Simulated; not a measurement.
Ionisation ladder of cobalt, from Co22+ to Co26+. Each ion is in the ground configuration listed by NIST, and IE = E(next ion) - E(this ion), with E = 0 for the bare nucleus. All-electron calculation, Dirac Kohn-Sham, exchange-only PBE, spin-unpolarised, spherical densities, finite nucleus; open shells fill j = l - 1/2 first; Fermi nuclear charge, rms radius 3.7875 fm. Program: a radial shooting solver on a logarithmic mesh with Libxc functionals.

species  configuration  E (hartree)  IE, Delta-SCF (eV)  -e(HOMO) (eV)   HOMO  <r> HOMO (bohr)  IE, NIST (eV)       kind  error (eV)
Co22+     [He] 2s2 2p1   -950.27606              1958.9         1901.9  2p1/2            0.200           1961  semi-emp.        -1.9
Co23+         [He] 2s2   -878.28892              2122.5         2075.0  2s1/2            0.232           2119  semi-emp.        +3.1
Co24+         [He] 2s1   -800.29012              2215.2         2169.5  2s1/2            0.230         2218.9     theory        -3.6
Co25+             [He]   -718.88164              9588.3         9383.2  1s1/2           0.0557         9544.2     theory       +44.1
Co26+              1s1   -366.51818              9973.5         9790.8  1s1/2           0.0550        10012.1     theory       -38.7

Reference values: NIST Atomic Spectra Database (exp. = measured, semi-emp. = semi-empirical, theory = theoretical value adopted there). Errors are taken from the NIST values before rounding. The ionisation energy per charge of the ion left behind rises most, in proportion, at Co25+ ([He]), from 88.610 to 368.78 eV. Spin polarisation and multiplet splitting are left out, so open shells lie too high by an amount that depends on their filling.

Beside tabulated values, note that spin-unpolarised runs miss the spin-polarisation part of the exchange energy of open shells.

Cost: 5 timed runs behind this needed 0.02 to 0.03 s of wall time each (median 0.02 s), on one thread (processor not recorded).
